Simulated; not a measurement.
All-electron atom: Bi3+ in [Hg] (the NIST ground configuration). Calculated with a radial shooting solver on a logarithmic mesh with Libxc functionals: scalar-relativistic Kohn-Sham, PBE, spin-unpolarised, spherical densities, finite nucleus; Fermi nuclear charge, rms radius 5.5211 fm.

Unscreened Slater integrals over Kohn-Sham orbitals (hartree). Empty in this configuration: 6p.

integral      value
F0(6s,6s)   0.44660
F0(6s,5d)   0.52467
G2(6s,5d)   0.11043
F0(6s,5p)   0.54659
G1(6s,5p)  0.044484
F0(6s,4f)   0.58483
G3(6s,4f)  0.017878
F0(6s,6p)   0.39611
G1(6s,6p)   0.24871
F0(5d,5d)   0.74057
F2(5d,5d)   0.38898
F4(5d,5d)   0.26058
F0(5d,5p)   0.82361
F2(5d,5p)   0.41873
G1(5d,5p)   0.51196
G3(5d,5p)   0.31934
F0(5d,4f)   0.95147
F2(5d,4f)   0.23344
F4(5d,4f)   0.10993
G1(5d,4f)  0.069942
G3(5d,4f)  0.069637
G5(5d,4f)  0.056876
F0(5d,6p)   0.44123
F2(5d,6p)   0.14675
G1(5d,6p)  0.056279
G3(5d,6p)  0.048935
F0(5p,5p)   0.94859
F2(5p,5p)   0.51212
F0(5p,4f)    1.1708
F2(5p,4f)   0.36140
G2(5p,4f)   0.12509
G4(5p,4f)   0.10957
F0(5p,6p)   0.45441
F2(5p,6p)   0.11432
G0(5p,6p)  0.020076
G2(5p,6p)  0.027354
F0(4f,4f)    2.0672
F2(4f,4f)    1.0427
F4(4f,4f)   0.66772
F6(4f,4f)   0.48445
F0(4f,6p)   0.47887
F2(4f,6p)  0.052610
G2(4f,6p)  0.011927
G4(4f,6p)  0.011308
F0(6p,6p)   0.36268
F2(6p,6p)   0.19963

Timing: the run behind this needed 0.2 s of wall time on one thread (processor not recorded).
